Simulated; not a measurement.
Relaxation of CH$_{7}$BFN (11 atoms, charge 0, multiplicity 1), to a largest force component of 0.03 eV/Å in at most 50 steps.

All numbers below come from RKS PBE-D4/def2-SVP.

```xyz
11
Properties=species:S:1:pos:R:3:forces:R:3
B 0.120 0.302 0.237 0.01 -0.30 0.30
C -0.030 0.393 1.817 0.08 0.24 -0.27
H -1.028 0.084 2.190 -0.01 -0.01 -0.01
H 0.768 -0.157 2.355 0.00 0.00 0.00
H 0.091 1.462 2.108 0.00 0.00 -0.01
H 1.202 0.279 -0.337 -0.06 -0.01 0.04
F -0.964 0.485 -0.533 -0.01 -0.03 0.02
N -0.217 -2.378 0.674 -0.06 0.63 0.42
H -1.098 -2.822 0.386 0.01 0.02 0.02
H 0.448 -3.131 0.888 0.01 0.01 -0.03
H -0.407 -1.882 1.572 0.03 -0.54 -0.49
```

**Question.** Where does it end, and by what steps?

**Answer.** The forces met the threshold. After 13 steps the energy has fallen by 0.815 eV; H9 moved furthest, 0.98 Å. Joined: B1–N8 (2.74 → 1.68 Å).

| step | energy less start (eV) | largest force component (eV/Å) | accepted |
| --- | --- | --- | --- |
| 0 | 0.0000 | 0.628 | yes |
| 1 | -0.0992 | 1.103 | yes |
| 2 | -0.2619 | 1.512 | yes |
| 3 | -0.5296 | 0.774 | yes |
| 4 | -0.7116 | 1.070 | yes |
| 5 | -0.6789 | 1.873 | no |
| 6 | -0.7637 | 0.176 | yes |
| 7 | -0.7747 | 0.184 | yes |
| 8 | -0.7887 | 0.173 | yes |
| 9 | -0.7901 | 0.649 | yes |
| 10 | -0.8092 | 0.097 | yes |
| 11 | -0.8145 | 0.079 | yes |
| 12 | -0.8144 | 0.081 | no |
| 13 | -0.8149 | 0.009 | yes |

```xyz
11
Properties=species:S:1:pos:R:3
B -0.061 -0.302 0.427
C 0.076 0.367 1.884
H -0.827 0.209 2.518
H 0.960 0.013 2.458
H 0.195 1.466 1.780
H 0.949 -0.250 -0.295
F -1.248 0.029 -0.259
N -0.252 -1.955 0.674
H -0.438 -2.426 -0.223
H 0.585 -2.381 1.097
H -1.056 -2.134 1.296
```

The run took 17 s on 2 threads of Intel(R) Xeon(R) Platinum 8488C (Sapphire Rapids) (shared host), peak memory 0.16 GiB.
